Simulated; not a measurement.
Two isomers of C2H8GaNSi: A = `C[N]1C[SiH2][GaH]1`, B = `[SiH3][CH2][Ga]1[CH2][NH]1`.

Computed with an electronic-structure code on PBE0-D4/def2-TZVP structures; ΔE is electronic, products minus reactants. CBS: MP2 limit from def2 TZ/QZ plus the TZ coupled-cluster correction, frozen cores. DFT in def2-TZVPP. For Ga outer-core shells are correlated without core-valence functions, which leaves a few kJ/mol of doubt a bond. Scalar relativity is left out up to krypton. One conformer a species, not always the lowest.

Question: Which isomer does CCSD(T)/CBS put lower? Give the gap. (An estimate is asked.)

Answer: The calculation gave: A, by 91.0 kJ/mol.

Question: Give E(B) − E(A) in kJ/mol with MP2/def2-TZVPP, CCSD(T)/def2-TZVPP, r2SCAN-D4, B2PLYP, ωB97M-V, HF/def2-TZVPP, PBE-D4. (An estimate is asked.)

Answer: the program gave: MP2/def2-TZVPP 90.5, CCSD(T)/def2-TZVPP 97.1, r2SCAN-D4 101.8, B2PLYP 96.7, ωB97M-V 99.7, HF/def2-TZVPP 100.9, PBE-D4 108.8. None reverses the order clearly.

Largest T1 diagnostic: 0.017.

The D4 term adds +6.9 kJ/mol with B3LYP and +3.6 kJ/mol with PBE0; it sums over pairs of atoms, weighted by their polarisabilities, and B3LYP, whose exchange is more repulsive, gets the larger term. In def2-TZVPP, CCSD(T) changes the Hartree–Fock value by −3.8 kJ/mol (the triples alone add +0.1 kJ/mol) and MP2 changes it by −10.4 kJ/mol.

B3LYP here is the variant with VWN-RPA as its local correlation; programs differ in this.

Wall times of runs on species here (13 atoms): PBE-D4/def2-TZVPP single point (2 runs), 2 to 3 s each; r2SCAN-D4/def2-TZVPP single point (2 runs), 2.5 to 3.3 s each; wB97M-V/def2-TZVPP single point (2 runs), 3.6 to 4.3 s each; PBE0-D4/def2-TZVP relaxation (2 runs), 8 to 70 s each. They ran on one NVIDIA H100 GPU, with 2 threads of AMD EPYC 7R13. The hosts and some GPUs were shared, so the times are rough. The program was a development build.
